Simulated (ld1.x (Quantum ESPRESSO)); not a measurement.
Plane-wave convergence, PAW potential for zinc

zinc (Zn), PAW, made with ld1.x (Quantum ESPRESSO) 7.5 (BP86, scalar-relativistic). Core [Ar], reference 3d10 4s1.75 4p0.25. Waves: 4s (bound): rcut 1.35, rcutus 1.80 bohr; 4s channel at 1.3 Ry: rcut 1.35, rcutus 1.80 bohr; 4p (bound): rcut 3.15, rcutus 3.65 bohr; 4p channel at 0.35 Ry: rcut 3.15, rcutus 3.65 bohr; 3d (bound): rcut 1.20, rcutus 1.30 bohr; 3d channel at 0.65 Ry: rcut 1.20, rcutus 1.30 bohr. Local part: all-electron potential smoothed inside 2.05 bohr (lloc = -2). Core correction: Bessel-smoothed model core, default radius (core density twice the valence density). Augmentation charge: PSQ, radius 0.90 bohr.

The pseudo-atom Hamiltonian at the reference potential is diagonalised in spherical Bessel functions j_l(qr) that vanish at 20 bohr, with q² up to the cutoff. All-electron valence levels (Ry): 4s -0.4819, 4p -0.1113, 3d -0.7998.

Question: How do the lowest levels (Ry) of each channel move with the cutoff, and are there ghosts?

Answer:

```json
{"cutoff (Ry)": "8", "s #1": "-0.4780", "s #2": "-0.0102", "p #1": "-0.1112", "p #2": "0.0330", "d #1": "0.0497", "f #1": "0.0988", "f #2": "0.2286", "Σ f·Δε (mRy)": "8502.3"}
{"cutoff (Ry)": "18", "s #1": "-0.4818", "s #2": "-0.0105", "p #1": "-0.1113", "p #2": "0.0330", "d #1": "0.0125", "f #1": "0.0988", "f #2": "0.2286", "Σ f·Δε (mRy)": "8123.8"}
{"cutoff (Ry)": "35", "s #1": "-0.4819", "s #2": "-0.0106", "p #1": "-0.1113", "p #2": "0.0330", "d #1": "-0.6536", "f #1": "0.0988", "f #2": "0.2286", "Σ f·Δε (mRy)": "1462.6"}
{"cutoff (Ry)": "60", "s #1": "-0.4819", "s #2": "-0.0106", "p #1": "-0.1113", "p #2": "0.0330", "d #1": "-0.7984", "f #1": "0.0988", "f #2": "0.2286", "Σ f·Δε (mRy)": "15.1"}
{"cutoff (Ry)": "100", "s #1": "-0.4820", "s #2": "-0.0106", "p #1": "-0.1113", "p #2": "0.0330", "d #1": "-0.7997", "f #1": "0.0988", "f #2": "0.2286", "Σ f·Δε (mRy)": "1.8"}
{"cutoff (Ry)": "160", "s #1": "-0.4820", "s #2": "-0.0106", "p #1": "-0.1113", "p #2": "0.0330", "d #1": "-0.7998", "f #1": "0.0988", "f #2": "0.2286", "Σ f·Δε (mRy)": "0.2"}
{"cutoff (Ry)": "400", "s #1": "-0.4820", "s #2": "-0.0106", "p #1": "-0.1113", "p #2": "0.0330", "d #1": "-0.7999", "f #1": "0.0988", "f #2": "0.2286", "Σ f·Δε (mRy)": "0.0"}
```

Result: no extra level below or beside the all-electron valence levels (s, p, d, f tested); 10 mRy is reached at 80 Ry and 1 mRy at 120 Ry.

Run time: the calculation behind this took 1.9 s of wall time on one thread (processor not recorded).
